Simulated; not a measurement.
Relaxation of a periodic cell of 13 atoms, HfTi4S8 (surface 1T-TiS2 monolayer, adsorbate Hf), to a largest force component of 0.03 eV/Å in at most 60 steps.

Computed with DFT PBE, scalar-relativistic, plane waves, PAW. Settings: PAW set soft_1, cutoff 420 eV, k mesh 4x4x1, gaussian smearing 0.15 eV, no spin polarisation.

```xyz
13
Lattice="6.8200 0.0000 0.0000 -3.4100 5.9063 0.0000 0.0000 0.0000 14.9000" Properties=species:S:1:pos:R:3
Ti 0.000 0.000 2.450
S 1.705 0.984 3.900
S 0.000 1.969 1.000
Ti -1.705 2.953 2.450
S 0.000 3.938 3.900
S -1.705 4.922 1.000
Ti 3.410 0.000 2.450
S 5.115 0.984 3.900
S 3.410 1.969 1.000
Ti 1.705 2.953 2.450
S 3.410 3.938 3.900
S 1.705 4.922 1.000
Hf 1.714 3.004 6.020
```

**Question.** Where does it end, and by what steps?

**Answer.** It converged. Limits of this set-up: coarse k mesh, slab without dipole correction, a typed lattice constant that wasn't relaxed here. After 7 steps the energy has fallen by 2.791 eV; Hf13 moved furthest, 0.86 Å.

| step | energy less start (eV) | largest force component (eV/Å) | accepted |
| --- | --- | --- | --- |
| 0 | 0.0000 | 2.960 | yes |
| 1 | -0.8220 | 3.217 | yes |
| 2 | -1.5984 | 3.166 | yes |
| 3 | -2.2677 | 2.247 | yes |
| 4 | -2.7147 | 0.592 | yes |
| 5 | -2.7728 | 0.343 | yes |
| 6 | -2.7711 | 0.570 | no |
| 7 | -2.7907 | 0.015 | yes |

```xyz
13
Lattice="6.8200 0.0000 0.0000 -3.4100 5.9063 0.0000 0.0000 0.0000 14.9000" Properties=species:S:1:pos:R:3
Ti -0.071 0.045 2.449
S 1.706 0.886 4.044
S -0.003 1.971 1.048
Ti -1.704 2.874 2.449
S -0.088 3.992 4.044
S -1.704 4.926 1.180
Ti 3.482 0.045 2.449
S 5.116 0.988 3.973
S 3.414 1.971 1.048
Ti 1.706 2.957 2.487
S 3.499 3.992 4.044
S 1.706 4.929 1.048
Hf 1.706 2.957 5.158
```

Whether the end is a true minimum wasn't checked by a vibrational analysis.

Run time: 86 s on 4 threads of Arm Neoverse V2, on a shared host, peak memory 1.3 GiB.
